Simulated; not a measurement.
Values are calculated unless marked as measured or tabulated.
All-electron atom: the radon ion Rn8+ in [Xe] 4f14 5d10 (the NIST ground configuration). Level of theory: scalar-relativistic Kohn-Sham, PBE, spin-polarised, spherical densities, finite nucleus; Fermi nuclear charge, rms radius 5.6915 fm (a radial shooting solver on a logarithmic mesh with Libxc functionals). Some entries of the table are withheld. Estimate them.

orbital,occ.,eigenvalue (eV),<r^2> (bohr^2)
1s,2,-98657.90,0.0003153
2s,2,-18052.94,0.004753
2p,6,-15330.95,0.004119
3s,2,-4506.490,0.03048
3p,6,-3736.352,0.03196
3d,10,-2996.683,0.02651
4s,2,-1153.481,0.1435
4p,6,-901.1369,0.1653
4d,10,-623.3527,(1)
4f,14,-320.6173,(2)
5s,2,(3),0.6567
5p,6,(4),0.8369
5d,10,-146.6557,1.218
6s,0,-111.9378,2.888
6p,0,-90.9984,3.794

Answer. 
(1) 4d <r^2> (bohr^2): 0.1830
(2) 4f <r^2> (bohr^2): 0.1956
(3) 5s eigenvalue (eV): -303.9942
(4) 5p eigenvalue (eV): -229.8398

Timing: the calculation behind this took 0.27 s on one thread (processor not recorded).
